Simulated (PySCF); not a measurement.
PySCF input (M06-2X/def2-TZVPD):

```python
from pyscf import gto, scf, dft

mol = gto.M(
    atom='''
    Sn   -0.00000000   -0.00000000   -0.57849087
    Cl    0.00000000    0.00000000    1.70144373
    ''',
    basis='def2-tzvpd',
    ecp='def2-tzvp',
    charge=0,
    spin=1,
    symmetry='C2v',
    verbose=4,
)

mf = dft.UKS(mol, xc='m062x').density_fit(auxbasis='def2-universal-jkfit')
mf.grids.level = 4
mf.conv_tol = 1e-9
mf.max_cycle = 100
mf.max_memory = 1500
mf.kernel()
if not mf.converged:
    mf = mf.newton()
    mf.kernel(mf.make_rdm1())
mf.analyze()
```

End of the output:

```
Extra cycle  E= -674.466674640497  delta_E= -3.32e-11  |g|= 3.06e-06  |ddm|= 1.35e-05
converged SCF energy = -674.466674640497  <S^2> = 0.75815734  2S+1 = 2.0081408
**** SCF Summaries ****
Total Energy =                        -674.466674640497331
Nuclear Repulsion Energy =              86.806120177341938
One-electron Energy =                -1185.247700971756331
Two-electron Energy =                  423.974906153917118
Two-electron Coulomb Energy =          470.265214165446537
DFT Exchange-Correlation Energy =      -46.290308011529433
HOMO-LUMO gap [eV] =                     3.652982565378320
Wave-function symmetry = B1
alpha occupancy for each irrep:     A1   A2   B1   B2
                                    10    1    5    4
beta  occupancy for each irrep:     A1   A2   B1   B2
                                    10    1    4    4
**** MO energy ****
alpha MO #1 (A1 #1), energy= -102.618495175804 occ= 1
alpha MO #2 (A1 #2), energy= -9.78280570211076 occ= 1
alpha MO #3 (A1 #3), energy= -7.50240865158169 occ= 1
alpha MO #4 (B1 #1), energy= -7.50107384227971 occ= 1
alpha MO #5 (B2 #1), energy= -7.50097639382057 occ= 1
alpha MO #6 (A1 #4), energy= -5.34312680645834 occ= 1
alpha MO #7 (B2 #2), energy= -3.66124922756059 occ= 1
alpha MO #8 (A1 #5), energy= -3.65353421509646 occ= 1
alpha MO #9 (B1 #2), energy= -3.65233050741901 occ= 1
alpha MO #10 (A1 #6), energy= -1.17354549002443 occ= 1
alpha MO #11 (B2 #3), energy= -1.16877566658841 occ= 1
alpha MO #12 (A2 #1), energy= -1.16709920212992 occ= 1
alpha MO #13 (A1 #7), energy= -1.16490235078036 occ= 1
alpha MO #14 (B1 #3), energy= -1.16047137702148 occ= 1
alpha MO #15 (A1 #8), energy= -0.895065723340196 occ= 1
alpha MO #16 (A1 #9), energy= -0.526372309294516 occ= 1
alpha MO #17 (B1 #4), energy= -0.393699252687684 occ= 1
alpha MO #18 (B2 #4), energy= -0.388370650278876 occ= 1
alpha MO #19 (A1 #10), energy= -0.363855000489082 occ= 1
alpha MO #20 (B1 #5), energy= -0.21198928304136 occ= 1
alpha MO #21 (B2 #5), energy= -0.0777446487293325 occ= 0
alpha MO #22 (A1 #11), energy= 0.00397072555671718 occ= 0
alpha MO #23 (A1 #12), energy= 0.0189134525958284 occ= 0
alpha MO #24 (A1 #13), energy= 0.0568715116931871 occ= 0
alpha MO #25 (B2 #6), energy= 0.0586562571551434 occ= 0
alpha MO #26 (B1 #6), energy= 0.0620189822313622 occ= 0
alpha MO #27 (A1 #14), energy= 0.0771780914282436 occ= 0
alpha MO #28 (A2 #2), energy= 0.0792762735616832 occ= 0
alpha MO #29 (B2 #7), energy= 0.0918598470990952 occ= 0
alpha MO #30 (B1 #7), energy= 0.104670599503326 occ= 0
alpha MO #31 (A1 #15), energy= 0.113407734798254 occ= 0
alpha MO #32 (A1 #16), energy= 0.156140496242419 occ= 0
alpha MO #33 (B2 #8), energy= 0.168332209134901 occ= 0
alpha MO #34 (B1 #8), energy= 0.178691142303809 occ= 0
alpha MO #35 (A1 #17), energy= 0.222970832574723 occ= 0
alpha MO #36 (A1 #18), energy= 0.228788321848822 occ= 0
alpha MO #37 (A2 #3), energy= 0.228904329049518 occ= 0
alpha MO #38 (B2 #9), energy= 0.252865988571743 occ= 0
alpha MO #39 (B1 #9), energy= 0.254964033784344 occ= 0
alpha MO #40 (A1 #19), energy= 0.280653765100894 occ= 0
alpha MO #41 (A2 #4), energy= 0.283526919571123 occ= 0
alpha MO #42 (A1 #20), energy= 0.291889578684146 occ= 0
alpha MO #43 (B2 #10), energy= 0.364015711928075 occ= 0
alpha MO #44 (B1 #10), energy= 0.366307502817473 occ= 0
alpha MO #45 (A1 #21), energy= 0.380790325645879 occ= 0
alpha MO #46 (A1 #22), energy= 0.414764628932661 occ= 0
alpha MO #47 (B2 #11), energy= 0.537075818981606 occ= 0
alpha MO #48 (B1 #11), energy= 0.540959279641458 occ= 0
alpha MO #49 (A1 #23), energy= 0.583646465327893 occ= 0
alpha MO #50 (B2 #12), energy= 0.642770208468642 occ= 0
alpha MO #51 (B1 #12), energy= 0.647783212640935 occ= 0
alpha MO #52 (A1 #24), energy= 0.664399220931549 occ= 0
alpha MO #53 (A2 #5), energy= 0.664421138203152 occ= 0
alpha MO #54 (B2 #13), energy= 0.729720755905245 occ= 0
alpha MO #55 (B1 #13), energy= 0.739385316096824 occ= 0
alpha MO #56 (B2 #14), energy= 0.758146801272606 occ= 0
alpha MO #57 (B1 #14), energy= 0.759511566246474 occ= 0
alpha MO #58 (A1 #25), energy= 0.770366337469861 occ= 0
alpha MO #59 (A2 #6), energy= 0.771240638048933 occ= 0
alpha MO #60 (A1 #26), energy= 0.775013046045179 occ= 0
alpha MO #61 (A1 #27), energy= 0.864111765036315 occ= 0
alpha MO #62 (B1 #15), energy= 0.963445798930943 occ= 0
alpha MO #63 (B2 #15), energy= 0.964311132195887 occ= 0
alpha MO #64 (A1 #28), energy= 1.01276001164673 occ= 0
alpha MO #65 (A1 #29), energy= 1.14853441269868 occ= 0
alpha MO #66 (A1 #30), energy= 1.2087984508943 occ= 0
alpha MO #67 (A2 #7), energy= 1.21356304142748 occ= 0
alpha MO #68 (B1 #16), energy= 1.2428389659933 occ= 0
alpha MO #69 (B2 #16), energy= 1.24680131323223 occ= 0
alpha MO #70 (A1 #31), energy= 1.43731533188524 occ= 0
alpha MO #71 (A1 #32), energy= 1.97366605154884 occ= 0
alpha MO #72 (A2 #8), energy= 1.97379562575221 occ= 0
alpha MO #73 (B2 #17), energy= 2.02683524808592 occ= 0
alpha MO #74 (B1 #17), energy= 2.03024338361689 occ= 0
alpha MO #75 (A1 #33), energy= 2.04775015394866 occ= 0
alpha MO #76 (A1 #34), energy= 2.11553849238509 occ= 0
alpha MO #77 (A2 #9), energy= 2.11601643232926 occ= 0
alpha MO #78 (B2 #18), energy= 2.13314523590843 occ= 0
alpha MO #79 (B1 #18), energy= 2.13315668179532 occ= 0
alpha MO #80 (B2 #19), energy= 2.23326784809983 occ= 0
alpha MO #81 (B1 #19), energy= 2.24283116713297 occ= 0
alpha MO #82 (B1 #20), energy= 2.28365847778824 occ= 0
alpha MO #83 (B2 #20), energy= 2.28677655990138 occ= 0
alpha MO #84 (B2 #21), energy= 2.32567657631835 occ= 0
alpha MO #85 (B1 #21), energy= 2.32943851436565 occ= 0
alpha MO #86 (A1 #35), energy= 2.34239819755456 occ= 0
alpha MO #87 (A2 #10), energy= 2.34516068825359 occ= 0
alpha MO #88 (A1 #36), energy= 2.40817463313887 occ= 0
alpha MO #89 (B2 #22), energy= 2.48949554986635 occ= 0
alpha MO #90 (B1 #22), energy= 2.50359110686372 occ= 0
alpha MO #91 (A1 #37), energy= 2.50877792199642 occ= 0
alpha MO #92 (A1 #38), energy= 2.69658864232974 occ= 0
alpha MO #93 (A1 #39), energy= 3.37378782729444 occ= 0
alpha MO #94 (B2 #23), energy= 10.8583268911992 occ= 0
alpha MO #95 (B1 #23), energy= 10.859569004464 occ= 0
alpha MO #96 (A1 #40), energy= 11.1037069112489 occ= 0
alpha MO #97 (A1 #41), energy= 25.3456252907977 occ= 0
alpha MO #98 (A1 #42), energy= 36.1290298732181 occ= 0
alpha MO #99 (B2 #24), energy= 36.7165051697302 occ= 0
alpha MO #100 (B1 #24), energy= 36.7186972240385 occ= 0
alpha MO #101 (A1 #43), energy= 36.8901424286435 occ= 0
alpha MO #102 (A1 #44), energy= 113.046197186497 occ= 0
[...]
```

This state (charge 0, doublet) is run at the relaxed geometry of the species with charge 1 and multiplicity 1.
